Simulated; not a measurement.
`CB1B[SiH2]1`, charge 0, multiplicity 1.

(1) Give a relaxed structure at PBE0-D4/def2-TZVP. (Best estimate.)

Answers

(1) The program gave:
```xyz
10

C    -1.5263   -0.8069   -0.0910
B    -0.0471   -0.7141    0.2806
B     1.4215   -0.4629    0.5822
Si    1.2017    1.2430   -0.1789
H    -1.8695    0.1057   -0.5865
H    -1.7032   -1.6434   -0.7742
H    -2.1444   -0.9558    0.7996
H     2.4573   -0.8298    1.0259
H    -0.0556    1.7862   -0.7562
H     2.2654    2.2780   -0.3015
```
Point group Cs.
This is one stationary point; other conformers may exist.

Wall-clock time of a run on this molecule: PBE0-D4/def2-TZVP vibrational analysis, 2 min. It ran on 2 threads of Arm Neoverse V2. Shared host; development build.
